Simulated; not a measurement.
Values are calculated unless marked as measured or tabulated.
All-electron atom: Fe III in [Ar] 3d6.

Code: a radial shooting solver on a logarithmic mesh with Libxc functionals. Model: scalar-relativistic Kohn-Sham, PBE, spin-polarised, spherical densities, point nucleus; open shells are filled with parallel spins first.

Energy parts (eV):
total: -34604.120
kinetic: 35019.137
electron-nucleus: -82314.925
Hartree: 14197.377
exchange-correlation: -1505.708

Orbitals (lengths in bohr, moments of r in powers of bohr; r(max) is where P^2 peaks; r(90%) holds 90 % of the orbital's charge):
| orbital | occ. | eigenvalue (eV) | r(max) | r(90%) | <r^4> | <r^2> |
|---|---|---|---|---|---|---|
| 1s up | 1 | -7016.974 | 0.03827 | 0.104 | 0.00005432 | 0.004596 |
| 1s down | 1 | -7016.989 | 0.03827 | 0.104 | 0.00005432 | 0.004595 |
| 2s up | 1 | -838.1914 | 0.2224 | 0.414 | 0.01240 | 0.08425 |
| 2s down | 1 | -836.3067 | 0.2223 | 0.413 | 0.01231 | 0.08398 |
| 2p up | 3 | -716.7358 | 0.1799 | 0.386 | 0.009496 | 0.06830 |
| 2p down | 3 | -715.3111 | 0.1797 | 0.385 | 0.009406 | 0.06801 |
| 3s up | 1 | -114.0524 | 0.7009 | 1.21 | 0.9327 | 0.7584 |
| 3s down | 1 | -109.6786 | 0.7018 | 1.22 | 0.9498 | 0.7636 |
| 3p up | 3 | -80.0736 | 0.7136 | 1.32 | 1.308 | 0.8644 |
| 3p down | 3 | -75.7803 | 0.7149 | 1.33 | 1.355 | 0.8759 |
| 3d up | 5 | -27.1798 | 0.7094 | 1.83 | 5.254 | 1.462 |
| 3d down | 1 | -23.2449 | 0.7182 | 1.95 | 6.892 | 1.634 |

The highest occupied level is 3d down at -23.245 eV. Spin moment in Bohr magnetons: 4. The density falls to 0.001 e/bohr^3 at r = 3.04 bohr. Summed over all electrons, <r^2> = 16.28 bohr^2, which gives a Langevin (diamagnetic) susceptibility term of -12.9 x 10^-6 cm^3/mol. For comparison, the ionisation energy in NIST's Atomic Spectra Database is 30.65 eV (measured). In exact Kohn-Sham theory the highest level is minus the ionisation energy, but local and semilocal functionals leave it too shallow, through self-interaction and a potential that decays too fast; potentials with the right tail come closer.

Time and hardware: the calculation behind this needed 0.14 s on one thread of Arm Neoverse V2. The host was shared with other jobs.
